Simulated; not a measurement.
Reaction (formal exchange of groups at a C–N bond): `NC(=O)[SiH3]` + `F[SiH2]F` → `O=C([SiH3])[SiH](F)F` + NH₃

Program: an electronic-structure code. Geometries: PBE0-D4/def2-TZVP. ΔE: electronic, gas phase. CBS: MP2 limit from def2 TZ/QZ plus the TZ coupled-cluster correction, frozen cores. This one scheme is used for every species. Functionals use def2-TZVPP. One conformer a species, not always the lowest.

```
               species  r2SCAN energy (Eh)
        `NC(=O)[SiH3]`          -460.54814
            `F[SiH2]F`          -490.49986
`O=C([SiH3])[SiH](F)F`          -894.46971
                   NH₃           -56.54856
```

**Question.** Work out ΔE.

**Answer.** ΔE = (-894.46971) + (-56.54856) − (-460.54814) − (-490.49986) = 0.02973 Eh = +0.81 eV. CCSD(T)/CBS gives +0.64 eV.

Largest T1 diagnostic among the species: 0.016.

The D4 term adds −0.06 eV with B3LYP and −0.04 eV with PBE0; it sums over pairs of atoms, weighted by their polarisabilities, and B3LYP, whose exchange is more repulsive, gets the larger term. In def2-TZVPP, CCSD(T) changes the Hartree–Fock value by −0.16 eV (the triples alone add −0.00 eV) and MP2 changes it by −0.09 eV.

B3LYP here is the variant with VWN-RPA as its local correlation; programs differ in this.

Wall-clock times of runs on species here (4 to 10 atoms): PBE0-D4/def2-TZVPP single point (4 runs), 0.46 to 4.7 s each; CCSD(T)/def2-TZVPP single point (4 runs), 1.6 s to 5.2 min each. They ran on 2 to 4 threads of various AMD EPYC and Arm Neoverse processors. The hosts were shared, so the times are rough. The program was a development build.
